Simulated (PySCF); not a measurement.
C₂H₈ClInO, neutral, multiplicity 1. Atoms are numbered in the order given.

```xyz
13

In    -0.5823    -0.7567     0.0000
H     -1.2171    -0.9633    -1.5983
H     -1.2171    -0.9633     1.5983
Cl     1.8474    -0.7855     0.0000
C      0.1377     2.1426     1.1915
O     -0.4719     1.6297     0.0000
C      0.1377     2.1426    -1.1915
H      0.0707     3.2517     1.2004
H     -0.4273     1.7318     2.0488
H      1.1993     1.8202     1.2587
H      1.1993     1.8202    -1.2587
H      0.0707     3.2517    -1.2004
H     -0.4273     1.7318    -2.0488
```
Charge 0, spin multiplicity 1.

Geometry optimised at PBE-D3(BJ)/def2-SVP. The def2 effective core potentials stand for the cores of In; spin–orbit coupling is left out.

Level of theory: PBE/def2-TZVP (PySCF).

ESP charges are fitted to the potential on shells at 1.4 to 2.0 van der Waals radii. Atomic charges (e):

| atom | Löwdin | Mulliken | ESP fit |
|---|---|---|---|
| In1 | -0.05 | 0.54 | 0.54 |
| H2 | -0.07 | -0.11 | -0.16 |
| H3 | -0.07 | -0.11 | -0.16 |
| Cl4 | -0.04 | -0.46 | -0.39 |
| C5 | -0.34 | -0.23 | -0.45 |
| O6 | 0.19 | -0.26 | -0.04 |
| C7 | -0.34 | -0.23 | -0.45 |
| H8 | 0.12 | 0.13 | 0.19 |
| H9 | 0.13 | 0.15 | 0.18 |
| H10 | 0.12 | 0.15 | 0.18 |
| H11 | 0.12 | 0.15 | 0.18 |
| H12 | 0.12 | 0.13 | 0.19 |
| H13 | 0.13 | 0.15 | 0.18 |
